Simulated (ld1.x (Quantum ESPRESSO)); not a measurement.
**fluorine PAW: all-electron and pseudo phase curves**

- Element: fluorine
- Generator: ld1.x (Quantum ESPRESSO) 7.5
- Type: PAW
- Functional: PBE
- Relativity: non-relativistic
- Frozen core: [He]
- Valence charge: 7
- Reference configuration: 2s2 2p5
- Partial waves: 2s (bound): rcut 0.50, rcutus 0.65 bohr; 2s channel at 1.35 Ry: rcut 0.50, rcutus 0.65 bohr; 2p (bound): rcut 1.05, rcutus 1.10 bohr; 2p channel at 3.2 Ry: rcut 1.05, rcutus 1.10 bohr; 3d channel at -0.15 Ry: rcut 1.05, rcutus 1.20 bohr; 3d channel at 1.95 Ry: rcut 1.05, rcutus 1.20 bohr
- Local potential: all-electron potential smoothed inside 0.60 bohr (lloc = -2)
- Core correction: Bessel-smoothed model core, default radius (core density twice the valence density)
- Augmentation charge: BG, radius 0.55 bohr

The phase is arctan(r·u′/u) with u = r·R(r), unwrapped; energies in Ry, scanned from -4 to 5 Ry. A pole is an energy at which the radial function vanishes at the test radius. The pseudo phase is shifted by a multiple of π to meet the all-electron one at the reference energy, and phase errors are pseudo minus all-electron; the curves can meet again beyond the range given. Levels narrower than the energy grid can be missing from the lists of poles.

Q: For each channel, where are the poles, and over which energies does the pseudopotential scatter like the atom?

A:

```csv
channel,radius (bohr),reference energy (Ry),"poles, all-electron","poles, pseudo",unbroken range about the reference energy with phases within 0.05 rad,phase error 1 Ry above the reference energy (rad)
s,1.30,-2.19,0.42,0.42,the whole range,-0.000
p,1.30,-0.82,1.39,1.39,the whole range,+0.000
d,1.30,-0.15,none,none,the whole range,+0.000
```

The ghost test of this file was not conclusive. Its overlap operator is not positive definite in a basis up to 400 Ry (lowest eigenvalue d -6.90), so the file is unfit for use: the generalised eigenproblem breaks down once the basis is large enough, and its test numbers describe a broken file.

Phases in the p channel:

| E (Ry) | all-electron | pseudo |
| --- | --- | --- |
| -4.00 | 1.090 | 1.090 |
| -3.52 | 1.032 | 1.032 |
| -3.04 | 0.949 | 0.949 |
| -2.56 | 0.821 | 0.821 |
| -2.08 | 0.604 | 0.604 |
| -1.60 | 0.213 | 0.213 |
| -1.12 | -0.380 | -0.380 |
| -0.64 | -0.898 | -0.898 |
| -0.16 | -1.200 | -1.200 |
| 0.32 | -1.372 | -1.372 |
| 0.80 | -1.480 | -1.480 |
| 1.28 | -1.556 | -1.556 |
| 1.76 | -1.613 | -1.613 |
| 2.24 | -1.660 | -1.660 |
| 2.72 | -1.701 | -1.701 |
| 3.20 | -1.738 | -1.738 |
| 3.68 | -1.774 | -1.774 |
| 4.16 | -1.810 | -1.810 |
| 4.64 | -1.847 | -1.847 |

The calculation behind this took 1 s of wall time on one thread (processor not recorded).
